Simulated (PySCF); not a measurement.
Two species compared at the same levels of theory.

First species: C₃H₁₃N₃Si₃.
InChI=1S/C3H13N3Si3/c1-2-3(1)9-5-7-4-8-6-9/h3-6,9H,1-2,7-8H2

Second species: C5H6N2OS.
SMILES: `CC(=S)c1nc(C)no1`

Levels: PBE0/pcSseg-1 for HOMO energy, LUMO energy and HOMO–LUMO gap. Geometries: GFN2-xTB. Each structure is a single optimised conformer of the isolated species, non-relativistic unless stated; the electronic structure was computed with PySCF and density fitting.

Dipoles, sizes and rotational constants follow the conformer. The torsions of the flexible species, by atom-mapped SMILES:
- `[CH3:1][C:2](=[S:3])[c:4]1[n:5][c:6]([CH3:7])[n:8][o:9]1`: C1–C2–C4–N5 0°

The conformers of `C1CC1[SiH]1N[SiH2]N[SiH2]N1` aren't listed.

Values for the first species:

- HOMO energy: -7.07 eV
- LUMO energy: 0.70 eV
- HOMO–LUMO gap: 7.77 eV

**Question.** Estimate the same properties for the second species, and the change in each.

**Answer.** 
```tsv
property	first	second	second less first
HOMO energy	-7.07 eV	-6.90 eV	+0.17 eV
LUMO energy	0.70 eV	-3.30 eV	-4.00 eV
HOMO–LUMO gap	7.77 eV	3.60 eV	-4.17 eV
```

Of two timed runs behind this (PBE0/pcSseg-1 NMR shielding; inputs of 15 to 22 atoms), the shorter needed 40 s of wall time and the longer 54 s, on one thread (processor not recorded).
